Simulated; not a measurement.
Question: Isoelectronic series with 16 electrons, each ion in its NIST ground configuration. Method: Dirac Kohn-Sham, PBE, spin-unpolarised, spherical densities, point nucleus; open shells fill j = l - 1/2 first; computed with a radial shooting solver on a logarithmic mesh with Libxc functionals. Total energies (hartree) and mean radii <r> (bohr):

ion    configuration  E (hartree)   3p3/2   3p1/2   3s1/2    2p3/2
S       [Ne] 3s2 3p4   -399.04893   2.076   2.066   1.695   0.4433
Sc5+    [Ne] 3s2 3p4   -756.30054   1.056   1.050   1.009   0.3076
Fe10+   [Ne] 3s2 3p4  -1233.65068  0.7302  0.7248  0.7240   0.2352
Kr20+   [Ne] 3s2 3p4  -2555.63585  0.4558  0.4496  0.4631   0.1596
Nb25+   [Ne] 3s2 3p4  -3405.41691  0.3840  0.3771  0.3916   0.1373
Pd30+   [Ne] 3s2 3p4  -4385.53330  0.3316  0.3241  0.3385   0.1205
Sb35+   [Ne] 3s2 3p4  -5500.22731  0.2916  0.2835  0.2974   0.1072
Ba40+   [Ne] 3s2 3p4   -6754.5780  0.2600  0.2512  0.2646  0.09651
Pm45+   [Ne] 3s2 3p4   -8154.6506  0.2345  0.2250  0.2377  0.08770
Dy50+   [Ne] 3s2 3p4   -9707.6936  0.2134  0.2030  0.2152  0.08030
Lu55+   [Ne] 3s2 3p4  -11422.4017  0.1956  0.1844  0.1960  0.07400
Os60+   [Ne] 3s2 3p4  -13309.2710  0.1803  0.1684  0.1793  0.06856
Tl65+   [Ne] 3s2 3p4  -15381.0882  0.1672  0.1543  0.1648  0.06383
Rn70+   [Ne] 3s2 3p4  -17653.6208  0.1557  0.1419  0.1518  0.05965
Pa75+   [Ne] 3s2 3p4  -20146.6176  0.1456  0.1307  0.1402  0.05595
Cm80+   [Ne] 3s2 3p4  -22885.3100  0.1365  0.1206  0.1297  0.05264
Md85+   [Ne] 3s2 3p4  -25902.7602  0.1285  0.1113  0.1200  0.04966
Sg90+   [Ne] 3s2 3p4  -29243.7269  0.1212  0.1027  0.1110  0.04696

Estimate the row of Ga15+ ([Ne] 3s2 3p4).

Answer: E (hartree) -1832.67198; 3p3/2 0.5609; 3p1/2 0.5551; 3s1/2 0.5652; 2p3/2 0.1902.

Run times: 19 timed runs behind this took 0.07 to 0.08 s of wall time each (median 0.07 s), on one thread (processor not recorded).
